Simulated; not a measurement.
Values are calculated unless marked as measured or tabulated.
Correlation energies from several functionals, in hartree. Species: Ra+ [Rn] 7s1; O+ [He] 2s2 2p3; P [Ne] 3s2 3p3. Code: a radial shooting solver on a logarithmic mesh with Libxc functionals. Model: non-relativistic Kohn-Sham, exchange-only PBE, spin-polarised, spherical densities, point nucleus. Every spin shell is full or empty, so the densities are truly spherical. Functionals are evaluated on that one density, not self-consistently.

\begin{tabular}{lrrr}
functional & Ra+ & O+ & P \\ \hline
PW92 & -9.1456 & -0.45859 & -1.1114 \\
VWN5 & -9.1818 & -0.46123 & -1.1172 \\
PZ & -9.1564 & -0.45155 & -1.1067 \\
Wigner & -4.6784 & -0.27332 & -0.68780 \\
Chachiyo & -9.0492 & -0.44359 & -1.0890 \\
PBE & -5.4029 & -0.18700 & -0.52306 \\
LYP & -4.7311 & -0.20704 & -0.56668 \\
P86 & -6.0762 & -0.20494 & -0.59417 \\
PW91 & -5.7948 & -0.20811 & -0.57448 \\
AM05 & -8.6300 & -0.40933 & -1.0056 \\
OP (B88) & -4.6411 & -0.20828 & -0.54225 \\
revTPSS & -5.4435 & -0.20008 & -0.54325 \\
r2SCAN & -5.4580 & -0.19019 & -0.52749 \\
B95 & -6.7345 & -0.20721 & -0.59946 \\
Tao-Mo & -5.2848 & -0.16062 & -0.47674 \\
\end{tabular}

Run times: 3 timed runs behind this took 0.14 to 0.45 s of wall time each, on one thread (processor not recorded).
